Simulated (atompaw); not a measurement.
# Cutoff test, cerium, PAW (atompaw)

```
Element                 : Ce
Generator               : atompaw 4.2.0.5
Type                    : PAW
Functional              : PBEsol
Relativity              : scalar-relativistic
Frozen core             : [Kr] 4d10 5s2
Valence charge          : 10
Reference configuration : 4f1 5p6 5d1 6s0 6p0 (charge +2)
Partial waves           : 6s (bound, empty): rc 3.00 bohr; 6s channel at 0.3 Ry: rc 3.00 bohr; 5p (bound): rc 2.55 bohr; 6p (bound, empty): rc 3.00 bohr; 5d (bound): rc 3.00 bohr; 5d channel at 0.65 Ry: rc 3.00 bohr; 4f (bound): rc 1.25 bohr; 4f channel at -0.8 Ry: rc 1.68 bohr
Local potential         : bessel scheme, radius 2.80 bohr
Core correction         : smooth core density matched at 2.90 bohr
Augmentation charge     : besselshape compensation charge, radius 2.15 bohr; PAW radius 3.00 bohr; waves and projectors: custom rrkj vanderbiltortho
```

The pseudo-atom Hamiltonian at the reference potential is diagonalised in spherical Bessel functions j_l(qr) that vanish at 20 bohr, with q² up to the cutoff. All-electron valence levels (Ry): 6s -1.0013, 5p -2.6417, 6p -0.7286, 5d -1.0891, 4f -1.3391.

**Question.** How do the lowest levels (Ry) of each channel move with the cutoff, and are there ghosts?

**Answer.**

```csv
cutoff (Ry),s #1,s #2,p #1,p #2,d #1,d #2,f #1,Σ f·Δε (mRy)
8,-2.4137,-1.0012,-2.6285,-0.6764,-1.0838,-0.4030,-0.3277,1095.9
12,-2.4252,-1.0013,-2.6409,-0.7170,-1.0889,-0.4077,-0.3306,1013.5
18,-2.4276,-1.0013,-2.6414,-0.7279,-1.0890,-0.4090,-0.3928,947.9
25,-2.4284,-1.0014,-2.6416,-0.7285,-1.0891,-0.4090,-0.8236,515.8
35,-2.4287,-1.0014,-2.6417,-0.7286,-1.0891,-0.4090,-1.0654,273.8
50,-2.4288,-1.0014,-2.6417,-0.7286,-1.0891,-0.4090,-1.2008,138.4
60,-2.4288,-1.0014,-2.6417,-0.7286,-1.0891,-0.4090,-1.2663,72.8
80,-2.4288,-1.0014,-2.6417,-0.7286,-1.0891,-0.4090,-1.3346,4.6
100,-2.4288,-1.0014,-2.6417,-0.7286,-1.0891,-0.4090,-1.3374,1.8
120,-2.4288,-1.0014,-2.6417,-0.7286,-1.0891,-0.4090,-1.3383,0.8
160,-2.4288,-1.0014,-2.6417,-0.7286,-1.0891,-0.4090,-1.3390,0.2
400,-2.4288,-1.0014,-2.6417,-0.7286,-1.0891,-0.4090,-1.3392,0.0
```

Result: ghost state, extra bound levels that the all-electron valence spectrum of the same l lacks: s at -33.0 eV (a true bound ghost makes a file unfit for plane-wave use); 10 mRy is reached at 80 Ry and 1 mRy at 120 Ry.

Time and hardware: the atompaw run behind this needed 7.7 s of wall time on one thread (processor not recorded).
